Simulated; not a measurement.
Isolated molecules relaxed with PBE0-D4/def2-TZVP; ΔE leaves out vibrations. CCSD(T)/CBS is the MP2 limit (def2-TZVPP, def2-QZVPP) plus CCSD(T) − MP2 in def2-TZVPP, frozen cores. For Ga outer-core shells are correlated without core-valence functions, which leaves a few kJ/mol of doubt a bond. Scalar relativity is left out up to krypton. One conformer a species, not always the lowest.

`C[S][GaH2]` + `C[CH](C)[Zn][F]` → `C[CH](C)[GaH2]` + `C[S][Zn][F]`  (redistribution)

`C[S][GaH2]`:

Cartesian coordinates in Å:
```
C -1.198 0.671 0.193
S 0.475 1.114 -0.366
Ga 1.554 -0.782 -0.268
H -1.441 1.258 1.078
H -1.271 -0.389 0.433
H -1.908 0.909 -0.599
H 0.735 -2.024 0.220
H 3.054 -0.756 -0.691
```

`C[CH](C)[Zn][F]`:

```xyz
12

C     0.076    1.256    0.599
C     0.382   -0.015   -0.188
C    -0.021   -1.260    0.595
Zn   -0.405    0.019   -1.962
F    -1.115    0.049   -3.571
H     0.417    2.159    0.087
H    -0.995    1.370    0.789
H     0.571    1.228    1.578
H     1.464   -0.056   -0.365
H     0.249   -2.185    0.080
H    -1.098   -1.291    0.785
H     0.475   -1.274    1.574
```

`C[CH](C)[GaH2]`:

Z-matrix (Å, degrees):
```
C
C 1 1.525
H 1 1.095 2 111.5
H 1 1.097 2 111.2 3 119.1
H 1 1.093 2 112.2 3 -120.3
C 2 1.525 1 111.8 3 -61.9
Ga 2 1.986 1 112.9 3 66.5
H 2 1.101 1 107.8 3 179.7
H 6 1.093 2 112.2 1 -177.8
H 6 1.097 2 111.2 1 -57.1
H 6 1.095 2 111.5 1 61.9
H 7 1.577 2 120.4 1 26.5
H 7 1.577 2 120.4 1 -154.9
```

`C[S][Zn][F]`:

Cartesian coordinates in Å:
```
C -0.273 -0.308 -1.082
S -0.940 0.904 0.107
Zn 0.333 0.624 1.805
F 1.362 0.411 3.204
H -0.357 -1.328 -0.711
H -0.886 -0.213 -1.978
H 0.761 -0.090 -1.346
```

```csv
species,CCSD(T)/CBS(def2) energy (Eh)
`C[S][GaH2]`,-2362.79177
`C[CH](C)[Zn][F]`,-1996.57851
`C[CH](C)[GaH2]`,-2043.49535
`C[S][Zn][F]`,-2315.86770
```

**Question.** Work out ΔE.

**Answer.** ΔE = (-2043.49535) + (-2315.86770) − (-2362.79177) − (-1996.57851) = 0.00723 Eh = +19.0 kJ/mol.

Largest T1 diagnostic among the species: 0.015.

At CCSD(T), def2-SVP lies +15.7 kJ/mol from the extrapolated value and def2-TZVPP +7.6 kJ/mol. From BLYP to BHLYP (50 % exact exchange), in def2-TZVPP and without D4, ΔE moves by −13.1 kJ/mol. In def2-TZVPP, CCSD(T) changes the Hartree–Fock value by +18.9 kJ/mol (the triples alone add +3.6 kJ/mol) and MP2 changes it by +21.3 kJ/mol.

Wall times of runs on species here (7 to 13 atoms): PBE0-D4/def2-TZVPP single point (4 runs), 2.2 to 6 s each on 2 to 8 threads; CCSD(T)/def2-SVP single point (2 runs), 7 to 7.5 s each on 2 to 4 threads; MP2/def2-QZVPP single point, 23 s on 4 threads; PBE0-D4/def2-TZVP relaxation (4 runs), 19 s to 1.8 min each on 2 to 8 threads; CCSD(T)/def2-TZVPP single point (2 runs), 7 s to 3.2 min each on 2 to 4 threads, plus one NVIDIA H100 GPU for one of the runs; PBE0-D4/def2-TZVP vibrational analysis (3 runs), 71 s to 2.6 min each on 4 to 8 threads. They ran on Arm Neoverse V1 or Arm Neoverse V2 (where recorded). Some hosts and some GPUs were shared, so the times are rough. The program was a development build.
